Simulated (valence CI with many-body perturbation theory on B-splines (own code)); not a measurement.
E1 line list for Fm94+

Computed by configuration interaction combined with many-body perturbation theory (CI+MBPT): four valence electrons over a frozen Dirac-Fock core [He], a basis of 11 s, 11 p, 9 d, 7 f, 5 g, 2 h, 1 i functions for each j, with the one-electron correlation potential Σ1 (screened to all orders), the two-electron term Σ2, the three-electron term Σ3, Breit, model QED; selected single and double excitations, second order for the rest (own B-spline code, finite nucleus).

No measured spectrum was set against this ion. As an estimate, large intervals hold to a few tenths of a per cent, small ones and those within an open d or f shell to about a per cent. Among the levels kept, up to 320 cm⁻¹ of a level comes from second order outside the variational space, and about a tenth of that is noise between levels of different J, which matters for small intervals.

Lines 51 to 100 of 197 in falling wavelength, among levels below 245570 × 10³ cm⁻¹, chosen from the strongest by gf and those to the six lowest levels. Wavelengths and rates use the calculated energies. Electric multipoles are in the length gauge, E1 and E2 with the static RPA response of the core. Weak lines are less certain than strong ones. Lines between different terms over intervals too small for the method are left out, as are lines whose strength nearly cancels. The highest levels of a list are the least certain.

Levels are named by their leading jj configuration (3d3/2^4 stands for four electrons in 3d with j = 3/2), which in mixed levels can hold well under half, so a name can repeat and another be missing. Letters in brackets count levels of one name in rising energy.

```
λ vac (nm)                           Upper                       Lower   A (s⁻¹)  S (a.u.) with core polarisation  S without
    0.1943          (2s^2 2p1/2 4d3/2) J=2      (2s^2 2p1/2 3p3/2) J=2  8.98e+13                         1.63e-03   1.63e-03
    0.1940          (2s^2 2p1/2 4d3/2) J=1      (2s^2 2p1/2 3p3/2) J=1  8.29e+13                         8.97e-04   8.97e-04
    0.1895      (2s 2p1/2 2p3/2^2) J=2 [a]      (2s^2 2p1/2 2p3/2) J=2  1.05e+12                         1.76e-05   1.76e-05
    0.1891      (2s 2p1/2 2p3/2^2) J=2 [a]      (2s^2 2p1/2 2p3/2) J=1  7.55e+13                         1.26e-03   1.26e-03
    0.1883          (2s 2p1/2 2p3/2^2) J=3      (2s^2 2p1/2 2p3/2) J=2  7.34e+13                         1.69e-03   1.69e-03
    0.1865           (2p1/2^2 2p3/2^2) J=2      (2s 2p1/2^2 2p3/2) J=1  2.23e+14                         3.58e-03   3.58e-03
    0.1864                (2s 2p3/2^3) J=2          (2s^2 2p3/2^2) J=2  2.31e+14                         3.69e-03   3.69e-03
    0.1860             (2p1/2 2p3/2^3) J=1  (2s 2p1/2 2p3/2^2) J=1 [a]  3.44e+14                         3.28e-03   3.28e-03
    0.1859             (2p1/2 2p3/2^3) J=2  (2s 2p1/2 2p3/2^2) J=1 [b]  9.02e+13                         1.43e-03   1.43e-03
    0.1857             (2p1/2 2p3/2^3) J=2  (2s 2p1/2 2p3/2^2) J=2 [b]  4.24e+14                         6.70e-03   6.71e-03
    0.1856          (2p1/2^2 2p3/2 3s) J=1         (2s 2p1/2^2 3s) J=0  1.62e+14                         1.53e-03   1.54e-03
    0.1856             (2p1/2 2p3/2^3) J=2  (2s 2p1/2 2p3/2^2) J=1 [a]  6.55e+13                         1.03e-03   1.03e-03
    0.1854                (2s 2p3/2^3) J=1          (2s^2 2p3/2^2) J=0  1.52e+14                         1.43e-03   1.43e-03
    0.1852                   (2p3/2^4) J=0            (2s 2p3/2^3) J=1  9.37e+14                         2.94e-03   2.94e-03
    0.1849  (2s 2p1/2 2p3/2 3p1/2) J=1 [b]      (2s^2 2p1/2 3p1/2) J=1  3.21e+14                         3.00e-03   3.01e-03
    0.1849  (2s 2p1/2 2p3/2 3p1/2) J=2 [c]      (2s^2 2p1/2 3p1/2) J=1  2.94e+14                         4.59e-03   4.59e-03
    0.1849      (2s 2p1/2 2p3/2 3p1/2) J=0      (2s^2 2p1/2 3p1/2) J=1  3.27e+14                         1.02e-03   1.02e-03
    0.1849     (2s 2p1/2 2p3/2 3s) J=1 [b]         (2s^2 2p1/2 3s) J=1  2.35e+14                         2.19e-03   2.20e-03
    0.1848  (2s 2p1/2 2p3/2 3p1/2) J=1 [c]      (2s^2 2p1/2 3p1/2) J=0  3.13e+14                         2.92e-03   2.92e-03
    0.1848       (2p1/2^2 2p3/2 3p1/2) J=1      (2s 2p1/2^2 3p1/2) J=0  1.56e+14                         1.46e-03   1.46e-03
    0.1848         (2s 2p1/2 2p3/2 3s) J=0         (2s^2 2p1/2 3s) J=1  3.27e+14                         1.02e-03   1.02e-03
    0.1847       (2p1/2^2 2p3/2 3p1/2) J=2      (2s 2p1/2^2 3p1/2) J=1  2.31e+14                         3.59e-03   3.60e-03
    0.1845          (2s 2p1/2 2p3/2^2) J=0      (2s^2 2p1/2 2p3/2) J=1  2.40e+14                         7.44e-04   7.44e-04
    0.1844          (2s 2p1/2^2 2p3/2) J=1          (2s^2 2p1/2^2) J=0  3.13e+14                         2.91e-03   2.91e-03
    0.1844     (2s 2p1/2 2p3/2 3s) J=2 [c]         (2s^2 2p1/2 3s) J=1  2.87e+14                         4.44e-03   4.45e-03
    0.1843     (2s 2p1/2 2p3/2 3s) J=1 [c]         (2s^2 2p1/2 3s) J=0  2.13e+14                         1.98e-03   1.98e-03
    0.1842          (2p1/2^2 2p3/2 3s) J=2         (2s 2p1/2^2 3s) J=1  2.28e+14                         3.52e-03   3.52e-03
    0.1840      (2s 2p1/2 2p3/2^2) J=1 [a]      (2s^2 2p1/2 2p3/2) J=2  4.87e+13                         4.49e-04   4.49e-04
    0.1839      (2s 2p1/2 2p3/2^2) J=2 [b]      (2s^2 2p1/2 2p3/2) J=2  4.34e+14                         6.67e-03   6.67e-03
    0.1837      (2s 2p1/2 2p3/2^2) J=1 [b]      (2s^2 2p1/2 2p3/2) J=2  2.40e+14                         2.21e-03   2.21e-03
    0.1837           (2p1/2^2 2p3/2^2) J=0      (2s 2p1/2^2 2p3/2) J=1  4.81e+14                         1.47e-03   1.47e-03
    0.1836      (2s 2p1/2 2p3/2^2) J=1 [a]      (2s^2 2p1/2 2p3/2) J=1  4.25e+14                         3.90e-03   3.90e-03
    0.1836      (2s 2p1/2 2p3/2^2) J=2 [b]      (2s^2 2p1/2 2p3/2) J=1  3.59e+13                         5.48e-04   5.49e-04
    0.1833      (2s 2p1/2 2p3/2^2) J=1 [b]      (2s^2 2p1/2 2p3/2) J=1  1.20e+13                         1.10e-04   1.10e-04
    0.1828           (2p1/2^2 2p3/2^2) J=2      (2s 2p1/2^2 2p3/2) J=2  2.36e+14                         3.56e-03   3.57e-03
    0.1826                (2s 2p3/2^3) J=1          (2s^2 2p3/2^2) J=2  4.08e+14                         3.68e-03   3.68e-03
    0.1815             (2p1/2 2p3/2^3) J=2      (2s 2p1/2 2p3/2^2) J=3  1.17e+14                         1.72e-03   1.72e-03
    0.1807             (2p1/2 2p3/2^3) J=1  (2s 2p1/2 2p3/2^2) J=2 [a]  1.42e+14                         1.24e-03   1.24e-03
    0.1654          (2s 2p1/2^2 4p1/2) J=1         (2s 2p1/2^2 3s) J=0  1.16e+14                         7.80e-04   7.80e-04
    0.1640          (2s^2 2p1/2 4p1/2) J=1         (2s^2 2p1/2 3s) J=1  2.37e+14                         1.55e-03   1.55e-03
    0.1640          (2s 2p1/2^2 4p1/2) J=0         (2s 2p1/2^2 3s) J=1  3.62e+14                         7.87e-04   7.87e-04
    0.1639          (2s^2 2p1/2 4p1/2) J=1         (2s^2 2p1/2 3s) J=0  1.18e+14                         7.71e-04   7.71e-04
    0.1639          (2s 2p1/2^2 4p1/2) J=1         (2s 2p1/2^2 3s) J=1  2.39e+14                         1.56e-03   1.56e-03
    0.1634          (2s^2 2p1/2 4p1/2) J=0         (2s^2 2p1/2 3s) J=1  3.48e+14                         7.50e-04   7.50e-04
    0.1524          (2s^2 2p1/2 4d3/2) J=1      (2s^2 2p1/2 3p1/2) J=0  2.51e+14                         1.32e-03   1.32e-03
    0.1509          (2s^2 2p1/2 4d3/2) J=2      (2s^2 2p1/2 3p1/2) J=1  3.82e+14                         3.24e-03   3.24e-03
    0.1491          (2s^2 2p1/2 4p3/2) J=2         (2s^2 2p1/2 3s) J=1  1.10e+14                         9.03e-04   9.03e-04
   0.07962          (2s^2 2p1/2 3p1/2) J=0      (2s 2p1/2^2 2p3/2) J=1  1.60e+13                         3.99e-06   3.99e-06
   0.07837             (2s 2p1/2^2 3s) J=1      (2s 2p1/2^2 2p3/2) J=1  1.90e+14                         1.35e-04   1.35e-04
   0.07826     (2s 2p1/2 2p3/2 3s) J=2 [b]  (2s 2p1/2 2p3/2^2) J=1 [b]  3.99e+14                         4.72e-04   4.72e-04
```

The calculation behind this took 3.1 min (wall time) on one thread of Arm Neoverse V1. The host was shared with other jobs, which can slow a run.
